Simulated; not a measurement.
Es XXI, configuration [Xe] 4f14 5d10 6s1. Method: scalar-relativistic Kohn-Sham, LDA (Slater exchange, Perdew-Wang correlation), spin-polarised, spherical densities, point nucleus; open shells are filled with parallel spins first (spin-orbit coupling, left out, can overturn this in heavy ions); computed with a radial shooting solver on a logarithmic mesh with Libxc functionals.

Normalised radial functions P(r) = r R(r), r in bohr:

r,5p down,5d up,6s down
0.001773,0.0193,0.0002,0.1555
0.002688,0.0367,0.0006,0.1818
0.004074,0.0685,0.0017,0.1957
0.006176,0.1244,0.0051,0.1799
0.009362,0.2146,0.0145,0.1117
0.01419,0.3383,0.0400,-0.0240
0.02151,0.4533,0.1025,-0.1979
0.03261,0.4360,0.2339,-0.2872
0.04904,0.1234,0.4372,-0.1175
0.07434,-0.4413,0.5967,0.2792
0.1127,-0.5928,0.3706,0.3354
0.1708,0.2801,-0.3929,-0.3050
0.259,0.8992,-0.8198,-0.4254
0.3925,-0.3680,0.1506,0.5958
0.595,-1.5345,1.3501,0.3284
0.902,-0.8428,1.0431,-1.1240
1.367,-0.1166,0.2345,-0.8330
2.073,-0.0027,0.0107,-0.1061
3.142,0.0000,0.0000,-0.0015

5p down: eigenvalue -691.78 eV, 3 radial nodes at r = 0.0541, 0.154, 0.360 bohr, <r> = 0.633 bohr, 90 % of the charge inside 0.891 bohr. 5d up: eigenvalue -542.84 eV, 2 radial nodes at r = 0.141, 0.376 bohr, <r> = 0.703 bohr, 90 % of the charge inside 1.00 bohr. 6s down (empty): eigenvalue -416.35 eV, 5 radial nodes at r = 0.0133, 0.0560, 0.144, 0.313, 0.650 bohr, <r> = 1.03 bohr, 90 % of the charge inside 1.43 bohr.

Run time: the calculation behind this took 0.59 s of wall time on one thread (processor not recorded).
